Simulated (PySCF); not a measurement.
H2BO2, charge +1, singlet, at a GFN2-xTB geometry (a state made from the parent by changing its charge). Base run: B3LYP/def2-SV(P) run with PySCF.

Geometry (Å):
```xyz
5

O      1.1487     0.1144    -0.4051
B      0.0000     0.0000     0.0000
O     -1.1487    -0.1144     0.4051
H      2.0475     0.1272    -0.7292
H     -2.0475    -0.1272     0.7292
```
Charge +1, spin multiplicity 1.
All else is at PySCF's defaults.
Base energy -176.13012 Eh.

The base run was repeated with changes; each row names its change, and settings that it needs were set with it.

| change | ΔE vs base (mEh) | grid points | electrons on the grid |
|---|---|---|---|
| base | 0.000 | 61832 | 22.00000 |
| grids.radi_method = gauss_chebyshev | 0.000 | 60464 | 22.00000 |
| grids.atom_grid = (99, 590) | -0.002 | 159696 | 22.00000 |
| grids.atom_grid = (150, 974) | -0.002 | 399144 | 22.00000 |
| small_rho_cutoff = 0 | 0.000 | 61832 | 22.00000 |
| grids.radi_method = delley | 0.000 | 65392 | 22.00000 |
| grids.level = 0 | 40.937 | 4504 | 21.98429 |
| grids.level = 5 | -0.002 | 176200 | 22.00000 |
| grids.prune = dft.gen_grid.treutler_prune | -0.006 | 53728 | 22.00000 |
| grids.atom_grid = (30, 110) | 0.193 | 12288 | 21.99974 |
| grids.level = 2 | -0.001 | 44368 | 22.00000 |
